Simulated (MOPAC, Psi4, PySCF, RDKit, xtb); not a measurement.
Two geometries of SMILES C([SiH2][SiH2]C#N)#N, relaxed at B3LYP-D3(BJ)/def2-SVP with one dihedral held; other torsions can differ between them too.

Structure A

```
10

N      3.3463    -0.1589    -0.9890
C      2.4015    -0.3218    -0.3341
Si     0.8526    -0.5490     0.6651
Si    -0.9522     0.0163    -0.7371
C     -0.8853    -1.1393    -2.1894
N     -0.8130    -1.8860    -3.0755
H      0.7789    -1.9695     1.0933
H      0.9258     0.3581     1.8408
H     -0.8280     1.4073    -1.2434
H     -2.2540    -0.1851    -0.0476
```

Structure B

```
10

N      3.3345    -0.4002    -1.0762
C      2.3935    -0.4321    -0.3970
Si     0.8647    -0.4668     0.6541
Si    -0.9619     0.1373    -0.7149
C     -0.5772    -0.4129    -2.4451
N     -0.3127    -0.7698    -3.5177
H      0.7079    -1.8496     1.1760
H      1.0412     0.4981     1.7711
H     -1.1459     1.6120    -0.7411
H     -2.2103    -0.5387    -0.2739
```

Problem. Which is lower in energy at the level DF-MP2 (frozen core)/cc-pVTZ // B3LYP-D3(BJ)/def2-SVP run with Psi4 1.11, and by how much?

Solution. A is lower, by 0.79 kcal/mol (dihedral C2–Si3–Si4–C5: 60° in A, 30° in B).

E(B) − E(A) in kcal/mol at the other levels, on the same two geometries: MMFF94 // B3LYP-D3(BJ)/def2-SVP (RDKit) 1.39; B3LYP/def2-TZVP // B3LYP-D3(BJ)/def2-SVP (Psi4) 0.94; B3LYP-D3(BJ)/def2-TZVP // B3LYP-D3(BJ)/def2-SVP (Psi4) 0.86; PBE/def2-TZVP // B3LYP-D3(BJ)/def2-SVP (Psi4) 0.86; PBE-D3(BJ)/def2-TZVP // B3LYP-D3(BJ)/def2-SVP (Psi4) 0.81; wB97M-V/def2-TZVP // B3LYP-D3(BJ)/def2-SVP (Psi4) 0.85; HF/cc-pVTZ // B3LYP-D3(BJ)/def2-SVP (Psi4) 1.00; UFF // B3LYP-D3(BJ)/def2-SVP (RDKit) 0.56; PM6, restricted, heats of formation // B3LYP-D3(BJ)/def2-SVP (MOPAC) 0.53; PM3, restricted, heats of formation // B3LYP-D3(BJ)/def2-SVP (MOPAC) 0.35; GFN1-xTB // B3LYP-D3(BJ)/def2-SVP (xtb) 0.15; restricted B3LYP/6-31G*, spherical d, density fitting // B3LYP-D3(BJ)/def2-SVP (PySCF) 0.81; restricted B3LYP/6-311+G**, spherical d, density fitting // B3LYP-D3(BJ)/def2-SVP (PySCF) 0.93; restricted Hartree-Fock/STO-3G // B3LYP-D3(BJ)/def2-SVP (PySCF) 0.71; restricted M06-2X/6-31G*, spherical d, density fitting // B3LYP-D3(BJ)/def2-SVP (PySCF) 0.72.

MMFF94 has few fitted parameters for silicon.
